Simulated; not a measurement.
Task: Species: Md5+. Configuration: [Rn] 5f10. Method: Dirac Kohn-Sham, PBE, spin-unpolarised, spherical densities, finite nucleus; open shells fill j = l - 1/2 first; Fermi nuclear charge, rms radius 5.89 fm (estimated from 0.836 A^(1/3) + 0.57 fm); computed with a radial shooting solver on a logarithmic mesh with Libxc functionals. Some entries of the table are withheld. Estimate them.

orbital  occ.  eigenvalue (hartree)  r(max) (bohr)  <r> (bohr)
1s1/2       2             -5359.231       0.006778     0.01181
2s1/2       2             -1040.334        0.04183     0.04866
2p1/2       2             -1008.240        0.02891     0.03877
2p3/2       4             -781.9362        0.03909     0.05031
3s1/2       2             -272.0010         0.1188      0.1274
3p1/2       2             -256.9221         0.1092      0.1188
3p3/2       4             -203.5211         0.1292      0.1394
3d3/2       4             -179.7885        0.09856      0.1196
3d5/2       6             -169.6097         0.1037      0.1255
4s1/2       2             -74.69397         0.2633      0.2745
4p1/2       2             -67.62132         0.2583      0.2712
4p3/2       4             -53.05725         0.2959      0.3103
4d3/2       4             -41.90000         0.2823         (1)
4d5/2       6             -39.32922         0.2927         (2)
4f5/2       6             -24.62998         0.2437      0.2970
4f7/2       8             -23.91137         0.2481      0.3023
5s1/2       2             -19.12905         0.5344      0.5563
5p1/2       2                   (3)         0.5444      0.5718
5p3/2       4                   (4)         0.6185      0.6527
5d3/2       4              -8.02864         0.6525      0.7094
5d5/2       6              -7.46027         0.6753      0.7362
6s1/2       2              -4.56067          1.103       1.188
6p1/2       2              -3.62121          1.181       1.293
6p3/2       4              -2.92386          1.369       1.503
5f5/2       6              -2.63640            (5)      0.9605
5f7/2       4              -2.54421            (6)      0.9831

Result: 
(1) 4d3/2 <r> (bohr): 0.3037
(2) 4d5/2 <r> (bohr): 0.3148
(3) 5p1/2 eigenvalue (hartree): -16.17795
(4) 5p3/2 eigenvalue (hartree): -12.36024
(5) 5f5/2 r(max) (bohr): 0.7821
(6) 5f7/2 r(max) (bohr): 0.7972

Time and hardware: the run behind this needed 0.18 s (wall time) on one thread (processor not recorded).
